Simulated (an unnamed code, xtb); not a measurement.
# C2H7InO: which of two structures lies lower

Structure a: `C[O][InH][CH3]`, a singlet. Structure b: a singlet given by its coordinates. Both are isolated molecules in the gas phase, relaxed with PBE-D3(BJ)/def2-SVP; the shapes shown needn't be the lowest conformers.

a (Å):

| atom | x (Å) | y (Å) | z (Å) |
| --- | --- | --- | --- |
| C | 1.0655 | -0.8706 | -2.2020 |
| C | 1.9817 | 0.7912 | 2.1667 |
| In | 0.8130 | -0.4085 | 0.8012 |
| O | 1.5865 | -0.2202 | -1.0752 |
| H | 1.8328 | -1.5315 | -2.6751 |
| H | 0.1711 | -1.5142 | -1.9988 |
| H | 0.7568 | -0.1339 | -2.9839 |
| H | -0.5658 | -1.4699 | 0.8148 |
| H | 2.7674 | 1.3063 | 1.5833 |
| H | 2.4493 | 0.1468 | 2.9360 |
| H | 1.3378 | 1.5377 | 2.6701 |

b (Å):

```yaml
atoms:
  - { symbol: C, position_ang: [0.2793, -0.6400, -0.4123] }
  - { symbol: C, position_ang: [1.4702, -1.2224, 0.3300] }
  - { symbol: In, position_ang: [2.4541, 0.7283, 0.7932] }
  - { symbol: O, position_ang: [0.5905, 0.7153, -0.8952] }
  - { symbol: H, position_ang: [-0.0764, -1.2431, -1.2780] }
  - { symbol: H, position_ang: [-0.5848, -0.4986, 0.2676] }
  - { symbol: H, position_ang: [2.1216, -1.8474, -0.3132] }
  - { symbol: H, position_ang: [1.1764, -1.8123, 1.2194] }
  - { symbol: H, position_ang: [1.8892, 1.6867, 2.1409] }
  - { symbol: H, position_ang: [3.8469, 1.2013, -0.1621] }
  - { symbol: H, position_ang: [1.0435, 0.6230, -1.7554] }
```

Close contacts (Å): C1–C2 1.52, C1–O4 1.47, C2–In3 2.23, In3–O4 2.51, C1–H5 1.11, C1–H6 1.11, C2–H7 1.11, C2–H8 1.11, In3–H9 1.75, In3–H10 1.75, O4–H11 0.98.

Estimate which is lower in electronic energy at CCSD(T)/def2-SVP + ΔMP2/def2-TZVPP, and by roughly how much.

The CCSD(T)/def2-SVP + ΔMP2/def2-TZVPP calculation puts structure a lower, by 0.549 eV.

How the difference moves with the method:

```
                             level             geometry  E(b) − E(a) (eV)  departure from the last row (eV)  job, with rough time for the two
                          GFN2-xTB             GFN2-xTB              +0.314                            −0.235                      optimisation
                         HF/STO-3G             GFN2-xTB              +0.274                            −0.276               single point, 0.9 s
                r2SCAN-D4/def2-SVP             GFN2-xTB              +0.478                            −0.072               single point, 4.2 s
               PBE-D3(BJ)/def2-SVP  PBE-D3(BJ)/def2-SVP              +0.477                            −0.073                optimisation, 35 s
                       HF/def2-SVP  PBE-D3(BJ)/def2-SVP              +0.513                            −0.036           part of the CCSD(T) run
                      MP2/def2-SVP  PBE-D3(BJ)/def2-SVP              +0.474                            −0.075           part of the CCSD(T) run
                  CCSD(T)/def2-SVP  PBE-D3(BJ)/def2-SVP              +0.445                            −0.105                      single point
CCSD(T)/def2-SVP + ΔMP2/def2-TZVPP  PBE-D3(BJ)/def2-SVP              +0.549                                                  single point, 41 s
```

The levels shown agree on the order. The largest departure from CCSD(T)/def2-SVP + ΔMP2/def2-TZVPP is that of HF/STO-3G, 0.276 eV. The last row adds to CCSD(T) the change of the MP2 difference between the two basis sets, here +0.105 eV.

With harmonic frequencies from PBE-D3(BJ)/def2-SVP (ideal gas, rigid rotor, one conformer each, 298.15 K, 1 atm): on the last row, ΔE + ΔZPE = +0.528 eV. A mode under 50 cm⁻¹ makes harmonic enthalpies and free energies unreliable, so none is given.

The correlated steps freeze 7 core orbitals; the filled d shell of In is correlated, in a basis made for valence electrons. Atoms past krypton carry core potentials in the def2 sets, other sets are all-electron and non-relativistic, and no spin–orbit term is included. Codes used: unnamed code, xtb 6.7.1; the last row on 2 threads of Arm Neoverse V1 on a shared host.
